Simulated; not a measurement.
Ideal-gas functions of Cl2GeH2O2 (`[OH][Ge]([OH])([Cl])[Cl]`) at 400 K and 1 bar, from a frequency run at PBE0-D4/def2-TZVP.

Molar mass 177.53 g/mol, point group C1 (symmetry number 1), electronic degeneracy 1, moments of inertia 201.775, 280.686, 343.061 u Å². Harmonic wavenumbers (cm⁻¹, unscaled): 101, 142, 160, 200, 213, 235, 267, 425, 458, 740, 768, 930, 948, 3873, 3885.

Use S(trans) = R[1.5 ln M + 2.5 ln T − 1.1517]; rotational temperatures θ = 24.2544 K / I; S(rot) = R[ln(√π/σ · √(T³/θAθBθC)) + 1.5]; for each mode x = 1.438777 ν̃/T, S = R[x/(eˣ − 1) − ln(1 − e⁻ˣ)] and H = RT x/(eˣ − 1); 1 cm⁻¹ = 0.0119627 kJ/mol; R = 8.31446 J/(mol·K).

Question: By hand: the entropy, in J/(mol·K).

Answer: Translation 179.6. Rotation: θ = 0.1202, 0.0864, 0.0707 K, giving 122.0. Vibration, mode by mode: 16.78, 13.99, 13.02, 11.23, 10.73, 9.96, 8.96, 5.55, 5.04, 2.26, 2.09, 1.31, 1.25, 0.00, 0.00, in all 102.2. Electronic 0.0. Sum 403.8 J/(mol·K).

Question: By hand: H − E and G − E in kJ/mol, counted from the electronic energy.

Answer: Zero-point energy ½ × 13345 × 0.0119627 = 79.8; thermal vibration 21.1; translation, rotation and pV give 4 RT = 13.3. H − E = 114.2 kJ/mol, and G − E = 114.2 − 400 × 403.8/1000 = -47.3 kJ/mol.

Vibration gives 25 % of the entropy, 30.8 J/(mol·K) of it from the modes under 150 cm⁻¹: soft modes count most, and the harmonic formula is weakest for them. The sum counts one conformer and one mirror image; others add a mixing term.

Wall times of runs on this molecule (7 atoms): PBE0-D4/def2-TZVP relaxation, 43 s; PBE0-D4/def2-TZVP vibrational analysis, 2.3 min. They ran on 4 threads of Arm Neoverse V1. The hosts were shared, and the program was a development build.
